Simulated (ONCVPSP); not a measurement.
# How hard is this silicon (Si) ONCV potential?

ONCVPSP 4.0.1 input, shortened (lines: element, Z, core and valence counts, functional; n l f; lmax; l rc ep ncon nbas qcut; lloc lpopt rc5 dvloc0; l nproj debl; icmod fcfact rcfact), LDA (Perdew-Wang 92), scalar-relativistic:

```
  Si 14.00    3    2  -001012      upf
    1    0    2.00
    2    0    2.00
    2    1    6.00
    3    0    2.00
    3    1    2.00
    1
    0    1.70    0.00    4    8    4.80
    1    1.50    0.00    5    9    5.20
    4    5    1.00    3.00
    0    2    3.40
    1    2    1.90
    3    5.50    1.60
```

Task: For each optimised wave give the share of its norm inside rc, the residual kinetic energy above qcut (Ha) and the cutoffs (Ha) for errors of 10, 1, 0.1 and 0.01 mHa per electron.

Result:

```tsv
wave	norm inside rc	residual KE	10 mHa	1 mHa	0.1 mHa	0.01 mHa
3s	0.323	3.9e-05	5.6	8.3	10.8	17.8
s projector 2	0.112	4.4e-04	8.8	11.1	47.4	81.8
3p	0.114	2.3e-03	2.4	36.0	107.2	121.4
p projector 2	0.206	9.5e-02	40.8	134.5	153.6	168.2
```

The occupied waves need 36 Ha and 107 Ha for 1 and 0.1 mHa. The cutoffs count occupied waves only; projector 2 of the p channel, the hardest unoccupied one, needs 134 Ha at the loose tolerance. Note: ghosts flagged at negative energy: p at -51.8 eV; GHOST(+) flagged for s at 158.4 eV. A true bound ghost makes a file unfit for plane-wave use.

Cost: the ONCVPSP run behind this took 3.2 s (wall time) on one thread (processor not recorded).
